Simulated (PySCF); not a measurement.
**Spinor energies of Ds⁹⁹⁺ (darmstadtium, charge +99)**

Start: [Ne] 3s1; 3s1/2 filled at m_j = +1/2. Calculated with PySCF 2.14 in an uncontracted even-tempered set (16 s from 50 bohr⁻², ratio 2.4; 15 p from 65 bohr⁻², ratio 2.4; 4 d from 200 bohr⁻², ratio 2.6; 4 f from 310 bohr⁻², ratio 2.6): generalised Hartree-Fock with the X2C-1e Hamiltonian and a Gaussian nucleus; one run each with spin-orbit coupling (SO) switched off, then screened by Boettger's factors.

| spinor shell | electrons | ε, spin-free (eV) | ε, screened SO (eV) | weight of nominal j (screened SO) | rms radius, screened SO (bohr) |
| --- | --- | --- | --- | --- | --- |
| 1s1/2 | 2 | -194779.4 | -194577.4 | 1.000 | 0.0112 |
| 2s1/2 | 2 | -48135.9 | -48083.4 | 1.000 | 0.0454 |
| 2p1/2 | 2 | -39427.3 | -47169.9 | 1.000 | 0.0371 |
| 3s1/2 | 1 | -19417.8 | -19408.0 | 1.000 | 0.111 |

(1) Where does 2p3/2 lie, and what is the 2p spin-orbit splitting (screened SO)?

| quantity | spin-free | screened SO |
| --- | --- | --- |
| E (hartree) | -28566.38809 | -28810.50145 |
| M_J | 1/2 | 1/2 |
| ⟨J²⟩ | 0.750 | 0.750 |
| ⟨L²⟩ | 0.000 | 0.248 |
| ⟨S²⟩ | 0.750 | 0.998 |

Each row is a mean over spinors that exchange with the open shell spreads, by up to 47.321 eV (1s1/2).

Breit and QED terms are absent; they matter most for the inner s and p1/2 levels.

Densities and radii are taken from the X2C orbitals without a picture-change correction, which distorts them close to the nucleus.

Without spin-orbit coupling the j labels of p, d and f shells carry no meaning; the spin-free column gives the mean over the occupied spinors of each nl shell.

Answers

(1) At -37171.2 eV, 9998.7 eV above 2p1/2.

Run times: of two timed runs behind this, the shorter took 6 s of wall time and the longer 6.1 s, on one thread of AMD EPYC 7R43. The hosts were shared with other jobs. Work shared with other runs, such as the integrals, isn't counted.
